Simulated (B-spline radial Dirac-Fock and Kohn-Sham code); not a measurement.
## How the levels of thorium move as electrons are removed

The computed values come from a radial B-spline solver: Dirac-Fock (average of configuration) total-energy differences with a finite nucleus, the Breit interaction including its frequency dependence, and self-energy and vacuum-polarisation corrections. Each ion is free and in its tabulated ground configuration. The model has no electron correlation.

Reference: Th⁷⁷⁺, [Ne] 3s2 3p1, with 1s 117174.2 eV. Shifts from it, in eV (a dash: the subshell is empty, belongs to an open shell averaged over j, or its hole state is left out as unreliable):

| ion | configuration | 1s |
| --- | --- | --- |
| Th⁷⁸⁺ | [Ne] 3s2 | +268.9 |
| Th⁷⁹⁺ | [Ne] 3s1 | – |
| Th⁸⁰⁺ | [He] 2s2 2p6 | +798.4 |
| Th⁸¹⁺ | [He] 2s2 2p5 | ? |
| Th⁸²⁺ | [He] 2s2 2p4 | +2066.8 |
| Th⁸³⁺ | [He] 2s2 2p3 | +2709.9 |
| Th⁸⁴⁺ | [He] 2s2 2p2 | +3358.9 |
| Th⁸⁵⁺ | [He] 2s2 2p1 | +4013.8 |
| Th⁸⁶⁺ | [He] 2s2 | +4674.7 |
| Th⁸⁸⁺ | 1s2 | +5909.3 |
| Th⁸⁹⁺ | 1s1 | +8075.2 |

Question: Give the missing shifts for Th⁸¹⁺.

Answer: 1s +1429.7 (eV).
